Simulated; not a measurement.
Program: an electronic-structure code.

The input (input.yaml):

```yaml
crystal:
  periodic: [false, false, false]
  atoms:
    - { symbol: Si, position_ang: [-0.991551, -0.58408, -0.545645] }
    - { symbol: "N", position_ang: [0.395634, -1.559151, 0.108195] }
    - { symbol: H, position_ang: [-1.488022, -1.294146, -1.771584] }
    - { symbol: H, position_ang: [-2.064424, -0.650706, 0.479501] }
    - { symbol: Si, position_ang: [-0.160897, 1.554329, -1.037825] }
    - { symbol: H, position_ang: [0.52502, 0.693646, 1.85631] }
    - { symbol: F, position_ang: [-0.349909, 1.095116, 1.743648] }
    - { symbol: H, position_ang: [1.191899, -0.806403, 1.061844] }
    - { symbol: F, position_ang: [1.698218, -0.182294, 1.709912] }
    - { symbol: H, position_ang: [1.055247, -1.82125, -0.628623] }
    - { symbol: H, position_ang: [0.091688, -2.432458, 0.545851] }
    - { symbol: H, position_ang: [1.219086, 1.656716, -0.480919] }
    - { symbol: H, position_ang: [-1.054034, 2.622963, -0.51384] }
    - { symbol: H, position_ang: [-0.068054, 1.707721, -2.526824] }
magnetization:
  spin_polarized: true
  initial_magnetization: 1
basis:
  gaussian: { orbitals: def2-SVP }
hamiltonian:
  xc: r2scan
  dispersion: d4
neb:
  order_check: false
  images: 9
  f_tol: 0.05
  max_iterations: 8
  final_atoms:
    - { symbol: Si, position_ang: [-1.33083873, -0.23138931, -0.14560789] }
    - { symbol: "N", position_ang: [0.87341694, -1.47065953, 0.10107981] }
    - { symbol: H, position_ang: [-1.57254022, -1.48103544, -0.91581453] }
    - { symbol: H, position_ang: [-2.69039644, 0.41740562, -0.06611076] }
    - { symbol: Si, position_ang: [0.01499018, 1.45712924, -1.05494225] }
    - { symbol: H, position_ang: [0.26369846, 0.34778482, 1.95824156] }
    - { symbol: F, position_ang: [-1.08912046, -0.4483866, 1.50549608] }
    - { symbol: H, position_ang: [1.46084399, -0.88080462, 0.69712613] }
    - { symbol: F, position_ang: [1.11125832, 0.76125628, 1.90789095] }
    - { symbol: H, position_ang: [1.40325423, -1.67795705, -0.74668077] }
    - { symbol: H, position_ang: [0.73616255, -2.35432076, 0.59427551] }
    - { symbol: H, position_ang: [1.45221617, 1.0887365, -1.22269581] }
    - { symbol: H, position_ang: [-0.08991287, 2.68130114, -0.2062156] }
    - { symbol: H, position_ang: [-0.54313112, 1.79094273, -2.40604143] }
  initial_path:
    images:
      - { positions_ang: [[-0.991551, -0.58408, -0.545645], [0.395634, -1.559151, 0.108195], [-1.488022, -1.294146, -1.771584], [-2.064424, -0.650706, 0.479501], [-0.160897, 1.554329, -1.037825], [0.52502, 0.693646, 1.85631], [-0.349909, 1.095116, 1.743648], [1.191899, -0.806403, 1.061844], [1.698218, -0.182294, 1.709912], [1.055247, -1.82125, -0.628623], [0.091688, -2.432458, 0.545851], [1.219086, 1.656716, -0.480919], [-1.054034, 2.622963, -0.51384], [-0.068054, 1.707721, -2.526824]] }
      - { positions_ang: [[-0.99491591, -0.5168557, -0.50083467], [0.43467514, -1.55306546, 0.13196508], [-1.45058556, -1.26409015, -1.71622934], [-2.08234058, -0.63925182, 0.48577934], [-0.16893947, 1.58095609, -1.0870059], [0.51626693, 0.6113636, 1.89302109], [-0.37815768, 0.99619186, 1.67891048], [1.19532009, -0.85887922, 1.11269429], [1.64841409, -0.22203508, 1.82355652], [1.09388153, -1.77621773, -0.60981339], [0.11874487, -2.43584122, 0.52028073], [1.22880716, 1.67827518, -0.63915419], [-0.98232816, 2.67725154, -0.5344882], [-0.17894144, 1.72220109, -2.55868083]] }
      - { positions_ang: [[-0.99828082, -0.44963139, -0.45602434], [0.47371628, -1.54697991, 0.15573516], [-1.41314911, -1.2340343, -1.66087467], [-2.10025717, -0.62779764, 0.49205768], [-0.17698194, 1.60758318, -1.1361868], [0.50751385, 0.52908121, 1.92973218], [-0.40640636, 0.89726772, 1.61417295], [1.19874117, -0.91135543, 1.16354458], [1.59861018, -0.26177616, 1.93720104], [1.13251605, -1.73118545, -0.59100379], [0.14580174, -2.43922444, 0.49471045], [1.23852832, 1.69983436, -0.79738938], [-0.91062232, 2.73154008, -0.55513641], [-0.28982888, 1.73668118, -2.59053765]] }
      - { positions_ang: [[-1.00164573, -0.38240709, -0.41121401], [0.51275742, -1.54089437, 0.17950524], [-1.37571267, -1.20397845, -1.60552001], [-2.11817375, -0.61634346, 0.49833602], [-0.1850244, 1.63421027, -1.1853677], [0.49876078, 0.44679881, 1.96644328], [-0.43465504, 0.79834358, 1.54943543], [1.20216226, -0.96383165, 1.21439486], [1.54880627, -0.30151724, 2.05084557], [1.17115058, -1.68615318, -0.57219418], [0.17285861, -2.44260766, 0.46914018], [1.24824947, 1.72139354, -0.95562458], [-0.83891647, 2.78582863, -0.57578461], [-0.40071633, 1.75116127, -2.62239448]] }
      - { positions_ang: [[-1.00501064, -0.31518279, -0.36640368], [0.55179857, -1.53480882, 0.20327532], [-1.33827623, -1.1739226, -1.55016534], [-2.13609034, -0.60488927, 0.50461436], [-0.19306687, 1.66083736, -1.23454861], [0.4900077, 0.36451642, 2.00315437], [-0.46290372, 0.69941944, 1.4846979], [1.20558334, -1.01630787, 1.26524515], [1.49900236, -0.34125833, 2.16449009], [1.20978511, -1.6411209, -0.55338457], [0.19991548, -2.44599088, 0.44356991], [1.25797063, 1.74295272, -1.11385977], [-0.76721063, 2.84011717, -0.59643282], [-0.51160377, 1.76564136, -2.6542513]] }
      - { positions_ang: [[-1.00837555, -0.24795848, -0.32159335], [0.59083971, -1.52872328, 0.2270454], [-1.30083978, -1.14386676, -1.49481068], [-2.15400692, -0.59343509, 0.5108927], [-0.20110934, 1.68746445, -1.28372951], [0.48125463, 0.28223402, 2.03986546], [-0.4911524, 0.60049529, 1.41996038], [1.20900443, -1.06878408, 1.31609544], [1.44919845, -0.38099941, 2.27813461], [1.24841963, -1.59608863, -0.53457496], [0.22697235, -2.4493741, 0.41799963], [1.26769179, 1.7645119, -1.27209496], [-0.69550479, 2.89440571, -0.61708102], [-0.62249121, 1.78012145, -2.68610813]] }
      - { positions_ang: [[-1.07286819, -0.24464465, -0.28639626], [0.64735516, -1.51711053, 0.20185228], [-1.35517987, -1.21130049, -1.37901145], [-2.26128482, -0.39126695, 0.39549201], [-0.15788943, 1.64139741, -1.23797206], [0.43774339, 0.29534418, 2.02354068], [-0.61074601, 0.39071891, 1.43706752], [1.25937234, -1.03118819, 1.19230158], [1.38161042, -0.15254827, 2.20408588], [1.27938655, -1.61246231, -0.57699612], [0.32881039, -2.43036343, 0.45325481], [1.30459667, 1.62935682, -1.26221513], [-0.5743864, 2.8517848, -0.53490794], [-0.60661919, 1.78228571, -2.63009479]] }
      - { positions_ang: [[-1.13736083, -0.24133081, -0.25119917], [0.7038706, -1.50549778, 0.17665916], [-1.40951996, -1.27873423, -1.26321222], [-2.36856273, -0.18909881, 0.28009131], [-0.11466953, 1.59533036, -1.1922146], [0.39423216, 0.30845434, 2.0072159], [-0.73033962, 0.18094254, 1.45417466], [1.30974025, -0.9935923, 1.06850772], [1.3140224, 0.07590287, 2.13003715], [1.31035347, -1.628836, -0.61941728], [0.43064843, -2.41135276, 0.48850998], [1.34150154, 1.49420174, -1.2523353], [-0.45326802, 2.80916388, -0.45273485], [-0.59074717, 1.78444996, -2.57408145]] }
      - { positions_ang: [[-1.20185346, -0.23801698, -0.21600208], [0.76038605, -1.49388503, 0.15146604], [-1.46386005, -1.34616797, -1.14741299], [-2.47584063, 0.01306933, 0.16469062], [-0.07144963, 1.54926332, -1.14645715], [0.35072092, 0.3215645, 1.99089112], [-0.84993323, -0.02883384, 1.4712818], [1.36010817, -0.9559964, 0.94471386], [1.24643437, 0.304354, 2.05598842], [1.34132039, -1.64520968, -0.66183845], [0.53248647, -2.3923421, 0.52376516], [1.37840642, 1.35904666, -1.24245547], [-0.33214964, 2.76654297, -0.37056177], [-0.57487515, 1.78661422, -2.51806811]] }
      - { positions_ang: [[-1.2663461, -0.23470315, -0.18080498], [0.8169015, -1.48227228, 0.12627292], [-1.51820014, -1.41360171, -1.03161376], [-2.58311854, 0.21523747, 0.04928993], [-0.02822972, 1.50319628, -1.1006997], [0.30720969, 0.33467466, 1.97456634], [-0.96952685, -0.23861022, 1.48838894], [1.41047608, -0.91840051, 0.82092], [1.17884635, 0.53280514, 1.98193968], [1.37228731, -1.66158336, -0.70425961], [0.63432451, -2.37333143, 0.55902033], [1.4153113, 1.22389158, -1.23257564], [-0.21103125, 2.72392205, -0.28838868], [-0.55900314, 1.78877847, -2.46205477]] }
      - { positions_ang: [[-1.33083873, -0.23138931, -0.14560789], [0.87341694, -1.47065953, 0.10107981], [-1.57254022, -1.48103544, -0.91581453], [-2.69039644, 0.41740562, -0.06611076], [0.01499018, 1.45712924, -1.05494225], [0.26369846, 0.34778482, 1.95824156], [-1.08912046, -0.4483866, 1.50549608], [1.46084399, -0.88080462, 0.69712613], [1.11125832, 0.76125628, 1.90789095], [1.40325423, -1.67795705, -0.74668077], [0.73616255, -2.35432076, 0.59427551], [1.45221617, 1.0887365, -1.22269581], [-0.08991287, 2.68130114, -0.2062156], [-0.54313112, 1.79094273, -2.40604143]] }
```

Launched with:

```bash
$ dft run input.yaml --threads 4 --pin off --max-ram 5120MiB --backend cpu --events-out ev --progress --plain --runs-dir out
```

Question: What happens when this is run?

Answer: The input was rejected before any iteration.

```
Error: a molecule whose nuclei and cores have a total charge of 62 cannot have a net charge of 0 together with 1 unpaired electrons
```

Run time: the r2SCAN-D4/def2-SVP path search behind this (14 atoms in its input) lasted 0.05 s of wall time on 4 threads of Arm Neoverse N1. The host was shared with other jobs. The program was a development build.
